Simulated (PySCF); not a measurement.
Al(Cl)2(OH)(NH3) (AlCl2H4NO), SMILES N.[OH][Al]([Cl])[Cl] (of its parts, which are bonded in the computed structure), neutral, multiplicity 1. Atoms are numbered in the order given.

```xyz
9

Al    -0.2222    -0.2169     0.0000
Cl     0.0271     0.9082    -1.7959
Cl     0.0271     0.9082     1.7959
O     -1.3360    -1.5236     0.0000
H     -2.2918    -1.4330     0.0000
N      1.4109    -1.3760     0.0000
H      1.0876    -2.3480     0.0000
H      1.9910    -1.2280     0.8294
H      1.9910    -1.2280    -0.8294
```

Coordinates come from a r2SCAN-D4/def2-SVP optimisation. The structure was generated by enumeration; whether it is a known compound was not checked. The values are those of a single conformer.

Method: PBE/def2-TZVP in PySCF.

ESP charges are fitted to the potential on shells at 1.4 to 2.0 van der Waals radii. Atomic charges (e):

```
atom  meta-Löwdin  ESP fit    IAO  Löwdin  Mulliken
----  -----------  -------  -----  ------  --------
Al1          0.88     0.65   1.00   -1.06      0.46
Cl2         -0.38    -0.32  -0.41    0.24     -0.30
Cl3         -0.38    -0.32  -0.41    0.24     -0.30
O4          -0.79    -0.77  -0.83   -0.13     -0.54
H5           0.35     0.42   0.36    0.18      0.31
N6          -0.50    -0.69  -0.64   -0.04     -0.49
H7           0.28     0.37   0.31    0.20      0.29
H8           0.27     0.33   0.31    0.19      0.28
H9           0.27     0.33   0.31    0.19      0.28
```
